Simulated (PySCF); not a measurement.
## Basis-set dependence of population analyses: `[SiH3][GeH2][GeH3]`

Ge2H8Si.
Numbering: `[SiH3:1][GeH2:2][GeH3:3]` (hydrogens: H4, H5, H6 on Si1; H7, H8 on Ge2; H9, H10, H11 on Ge3)

PBE0 throughout (PySCF), one geometry, spherical d and f functions. Geometry: PBE0-D3(BJ)/def2-SVP; no solvent, vibrations or thermal averaging. The calculation is non-relativistic, for germanium too. Atoms taken as equivalent share a column and are averaged.

Mulliken charges (e):

```json
{"basis": "STO-3G", "functions": "53", "Si1": "+0.396", "Ge2": "+0.095", "Ge3": "+0.212", "H4/H5/H6": "-0.113", "H7/H8": "-0.073", "H9/H10/H11": "-0.073"}
{"basis": "pcSseg-0", "functions": "79", "Si1": "+0.119", "Ge2": "-0.193", "Ge3": "+0.042", "H4/H5/H6": "-0.015", "H7/H8": "+0.037", "H9/H10/H11": "+0.002"}
{"basis": "6-31G", "functions": "83", "Si1": "+0.239", "Ge2": "+0.096", "Ge3": "+0.188", "H4/H5/H6": "-0.086", "H7/H8": "-0.048", "H9/H10/H11": "-0.056"}
{"basis": "6-31G*", "functions": "98", "Si1": "+0.188", "Ge2": "-0.137", "Ge3": "-0.123", "H4/H5/H6": "-0.049", "H7/H8": "+0.048", "H9/H10/H11": "+0.041"}
{"basis": "cc-pVDZ", "functions": "112", "Si1": "+0.089", "Ge2": "+0.020", "Ge3": "+0.095", "H4/H5/H6": "-0.025", "H7/H8": "-0.022", "H9/H10/H11": "-0.028"}
{"basis": "def2-SVP", "functions": "122", "Si1": "+0.176", "Ge2": "+0.027", "Ge3": "+0.152", "H4/H5/H6": "-0.049", "H7/H8": "-0.037", "H9/H10/H11": "-0.045"}
{"basis": "aug-cc-pVDZ", "functions": "171", "Si1": "-0.917", "Ge2": "-0.383", "Ge3": "-0.560", "H4/H5/H6": "+0.271", "H7/H8": "+0.230", "H9/H10/H11": "+0.196"}
{"basis": "def2-TZVP", "functions": "181", "Si1": "+0.008", "Ge2": "-0.047", "Ge3": "-0.037", "H4/H5/H6": "-0.006", "H7/H8": "+0.023", "H9/H10/H11": "+0.017"}
{"basis": "cc-pVTZ", "functions": "232", "Si1": "+0.035", "Ge2": "+0.133", "Ge3": "+0.170", "H4/H5/H6": "-0.014", "H7/H8": "-0.063", "H9/H10/H11": "-0.057"}
```

IAO charges (e):

| basis | functions | Si1 | Ge2 | Ge3 | H4/H5/H6 | H7/H8 | H9/H10/H11 |
| --- | --- | --- | --- | --- | --- | --- | --- |
| STO-3G | 53 | +0.364 | +0.220 | +0.380 | -0.120 | -0.115 | -0.125 |
| pcSseg-0 | 79 | +0.135 | +0.018 | +0.120 | -0.041 | -0.022 | -0.036 |
| 6-31G | 83 | +0.164 | +0.088 | +0.160 | -0.055 | -0.045 | -0.052 |
| 6-31G* | 98 | +0.298 | +0.064 | +0.176 | -0.090 | -0.049 | -0.057 |
| cc-pVDZ | 112 | +0.286 | +0.084 | +0.203 | -0.088 | -0.056 | -0.065 |
| def2-SVP | 122 | +0.301 | +0.084 | +0.212 | -0.093 | -0.058 | -0.068 |
| aug-cc-pVDZ | 171 | +0.287 | +0.086 | +0.203 | -0.088 | -0.057 | -0.065 |
| def2-TZVP | 181 | +0.319 | +0.086 | +0.214 | -0.098 | -0.060 | -0.069 |
| cc-pVTZ | 232 | +0.305 | +0.088 | +0.211 | -0.094 | -0.059 | -0.068 |

Hirshfeld charges (e):

| basis | functions | Si1 | Ge2 | Ge3 | H4/H5/H6 | H7/H8 | H9/H10/H11 |
| --- | --- | --- | --- | --- | --- | --- | --- |
| STO-3G | 53 | +0.273 | +0.109 | +0.179 | -0.081 | -0.065 | -0.063 |
| pcSseg-0 | 79 | +0.194 | +0.146 | +0.205 | -0.067 | -0.069 | -0.068 |
| 6-31G | 83 | +0.183 | +0.130 | +0.192 | -0.062 | -0.063 | -0.064 |
| 6-31G* | 98 | +0.199 | +0.102 | +0.164 | -0.065 | -0.053 | -0.055 |
| cc-pVDZ | 112 | +0.210 | +0.135 | +0.196 | -0.070 | -0.066 | -0.066 |
| def2-SVP | 122 | +0.217 | +0.135 | +0.196 | -0.072 | -0.067 | -0.066 |
| aug-cc-pVDZ | 171 | +0.208 | +0.134 | +0.197 | -0.070 | -0.066 | -0.066 |
| def2-TZVP | 181 | +0.207 | +0.136 | +0.198 | -0.071 | -0.065 | -0.066 |
| cc-pVTZ | 232 | +0.206 | +0.136 | +0.199 | -0.069 | -0.067 | -0.067 |

ESP-fitted charges (e):

```json
{"basis": "STO-3G", "functions": "53", "Si1": "+0.223", "Ge2": "+0.031", "Ge3": "+0.102", "H4/H5/H6": "-0.063", "H7/H8": "-0.031", "H9/H10/H11": "-0.035"}
{"basis": "pcSseg-0", "functions": "79", "Si1": "+0.177", "Ge2": "+0.019", "Ge3": "+0.114", "H4/H5/H6": "-0.052", "H7/H8": "-0.024", "H9/H10/H11": "-0.035"}
{"basis": "6-31G", "functions": "83", "Si1": "+0.193", "Ge2": "+0.094", "Ge3": "+0.129", "H4/H5/H6": "-0.062", "H7/H8": "-0.047", "H9/H10/H11": "-0.045"}
{"basis": "6-31G*", "functions": "98", "Si1": "+0.142", "Ge2": "+0.087", "Ge3": "-0.002", "H4/H5/H6": "-0.047", "H7/H8": "-0.032", "H9/H10/H11": "-0.008"}
{"basis": "cc-pVDZ", "functions": "112", "Si1": "+0.116", "Ge2": "+0.108", "Ge3": "+0.081", "H4/H5/H6": "-0.040", "H7/H8": "-0.045", "H9/H10/H11": "-0.031"}
{"basis": "def2-SVP", "functions": "122", "Si1": "+0.143", "Ge2": "+0.101", "Ge3": "+0.105", "H4/H5/H6": "-0.049", "H7/H8": "-0.045", "H9/H10/H11": "-0.038"}
{"basis": "aug-cc-pVDZ", "functions": "171", "Si1": "+0.138", "Ge2": "+0.085", "Ge3": "+0.107", "H4/H5/H6": "-0.045", "H7/H8": "-0.040", "H9/H10/H11": "-0.038"}
{"basis": "def2-TZVP", "functions": "181", "Si1": "+0.151", "Ge2": "+0.086", "Ge3": "+0.098", "H4/H5/H6": "-0.049", "H7/H8": "-0.041", "H9/H10/H11": "-0.036"}
{"basis": "cc-pVTZ", "functions": "232", "Si1": "+0.148", "Ge2": "+0.093", "Ge3": "+0.101", "H4/H5/H6": "-0.049", "H7/H8": "-0.043", "H9/H10/H11": "-0.037"}
```

Problem. Which scheme is steadiest as the basis changes?

Solution. Largest range over the bases for any column: Hirshfeld 0.09 e, ESP-fitted 0.13 e, IAO 0.26 e, Mulliken 1.31 e. Hirshfeld charges move least and Mulliken charges most, counted in e. Without the minimal STO-3G basis the ranges are Hirshfeld 0.04, ESP-fitted 0.13, IAO 0.18, Mulliken 1.16 e.

Problem. How much do the charges still move between the two largest bases, def2-TZVP and cc-pVTZ?

Solution. At most, over all atoms: Mulliken 0.207 e, IAO 0.014 e, Hirshfeld 0.002 e, ESP-fitted 0.007 e.

Problem. What do the same runs give for the total energy, the frontier levels and the dipole moment?

Solution. 
```
      basis  energy (Eh)  HOMO (eV)  LUMO (eV)  μ (D)
     STO-3G   -4396.5452      -4.95       5.60   0.18
   pcSseg-0   -4442.4959      -8.40       0.00   0.04
      6-31G   -4446.8815      -7.89       0.14   0.07
     6-31G*   -4447.0581      -7.78       0.09   0.08
    cc-pVDZ   -4447.5835      -7.84       0.06   0.06
   def2-SVP   -4447.0352      -7.89       0.10   0.06
aug-cc-pVDZ   -4447.5863      -7.86      -0.36   0.07
  def2-TZVP   -4447.6608      -7.87      -0.10   0.07
    cc-pVTZ   -4447.7403      -7.87      -0.11   0.06
```

The dipole is fixed by the density alone, so its range of 0.14 D shows that the density itself changes with the basis, not only its division among atoms.

Time and hardware: 9 timed runs behind this (inputs of 11 atoms) took 3.7 to 50 s of wall time each (median 17 s), on one thread of Arm Neoverse N1 or Arm Neoverse V2. Of these: PBE0/STO-3G NMR shielding, 3.7 s; PBE0/pcSseg-0 NMR shielding, 9.3 s; PBE0/6-31G* NMR shielding, 15 s; PBE0/cc-pVDZ NMR shielding, 18 s; PBE0/aug-cc-pVDZ NMR shielding, 31 s; PBE0/cc-pVTZ NMR shielding, 50 s. This isn't a like-for-like benchmark. The hosts were shared, so the times are rough.
